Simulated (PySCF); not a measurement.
AlCl, triplet, at a GFN2-xTB geometry (such geometries of metal compounds can be far from the true shape) (an excited state: the ground state of AlCl is a closed-shell singlet).

PySCF was given this input:
```python
from pyscf import gto, scf, dft, solvent

mol = gto.Mole()
mol.atom = '''
    Al   -0.00000000   -0.00000000   -1.17194425
    Cl    0.00000000    0.00000000    0.89619266
'''
mol.basis = 'def2-tzvp'
mol.spin = 2
mol.verbose = 4
mol.build()

mf = dft.UKS(mol)
mf.xc = 'pbe0'
mf = mf.PCM()
mf.with_solvent.method = 'IEF-PCM'
mf.with_solvent.eps = 78.3553
mf.kernel()
```

Problem. What is the computed total energy (PBE0/def2-TZVP, IEF-PCM(water) (PySCF))?

Solution. -702.339711 Ha

Problem. What is the computed dipole moment (PBE0/def2-TZVP, IEF-PCM(water))?

Solution. 2.25 D

Problem. Give the Mulliken (on the basis functions themselves) charges in atom order at the level PBE0/def2-TZVP, IEF-PCM(water).

Solution. Al1 0.24, Cl2 -0.24

Problem. What nuclear repulsion energy does PBE0/def2-TZVP, IEF-PCM(water) give?

Solution. 56.5476 Eh

Problem. What is the computed number of basis functions (PBE0/def2-TZVP, IEF-PCM(water))?

Solution. 74

These values belong to the state on which the SCF converged, which is a triplet above the singlet ground state and isn't shown to be the lowest triplet.
